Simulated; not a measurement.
Q: All-electron atom: Cf89+ in [He] 2s2 2p5. Calculated with a radial shooting solver on a logarithmic mesh with Libxc functionals: Dirac Kohn-Sham, LB94 model potential, spin-unpolarised, spherical densities, finite nucleus; open shells fill j = l - 1/2 first; Fermi nuclear charge, rms radius 5.84 fm (estimated from 0.836 A^(1/3) + 0.57 fm).

Spin-orbit splittings of the eigenvalues, e(l+1/2) - e(l-1/2), with zeta = 2 splitting/(2l+1) and mean radii in bohr:

| shell | occ. | splitting (eV) | zeta (eV) | <r> j=l-1/2 | <r> j=l+1/2 |
|---|---|---|---|---|---|
| 2p | 5 | ? | ? | 0.04017 | 0.05082 |
| 3p | 0 | 1581 | 1054 | 0.1130 | 0.1286 |

Estimate the 2p splitting.

A: 5514 eV (zeta = 3676 eV).

Time and hardware: the run behind this took 0.06 s of wall time on one thread (processor not recorded).
